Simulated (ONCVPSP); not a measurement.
## PBEsol ONCV dataset for Cf (Z = 98), scalar-relativistic all-electron reference.

- Element: Cf
- Generator: ONCVPSP 4.0.1
- Type: optimised norm-conserving Vanderbilt (ONCV)
- Functional: PBEsol
- Relativity: scalar-relativistic
- Frozen core: [Xe] 4f14
- Valence charge: 30
- Reference configuration: 5d10 5f10 6s2 6p6 7s2
- Partial waves: 6s+7s: rc 2.10 bohr, ncon 4, nbas 7, qcut 5.3 1/bohr, 2 projectors; 6p: rc 2.45 bohr, ncon 4, nbas 7, qcut 4.9 1/bohr, 3 projectors, debl 3.5 Ha; 5d: rc 1.35 bohr, ncon 5, nbas 10, qcut 11.3 1/bohr, 2 projectors, debl 3.9 Ha; 5f: rc 1.05 bohr, ncon 4, nbas 8, qcut 11.3 1/bohr, 2 projectors, debl 1.25 Ha
- Local potential: polynomial inside 1.00 bohr (lpopt 2, dvloc0 6 Ha)
- Core correction: Teter function, fcfact 2, rcfact 1.7

In the d channel the program set the typed energies aside and used -4.645, 0.250 Ha.

Poles of the logarithmic derivatives, all-electron (AE) and pseudo (PS). s: poles at -1.8, 4.3 (AE) and -1.8, 2.7, 4.5 (PS) Ha. p: poles at -0.6, 3.7 (AE) and -0.6, 3.7 (PS) Ha. d: poles at -4.2 (AE) and -4.2 (PS) Ha. f: poles at 4.0 (AE) and 4.0 (PS) Ha. Test radii: s 2.14, p 2.48, d 1.37, f 1.07 bohr.

- Cutoffs needed: 99 Ha and 233 Ha (the cutoffs (Ha) at which the residual kinetic energy of the hardest occupied pseudo-wave falls to 1 and 0.1 mHa per electron)
- Ghost test: no bound ghost flagged; GHOST(+) flagged for s at 77.5 eV, p at 254.4 eV
- Largest excitation error: +85 meV (all-electron minus pseudo) for 5d10 5f9 6s2 6p6 6d1 7s2, out of 4 test configurations
- rms error of d²Exc/dni dnj: 3.67 mHa without and 1.53 mHa with the model core

Cost: the ONCVPSP run behind this took 7.3 s (wall time) on one thread (processor not recorded).
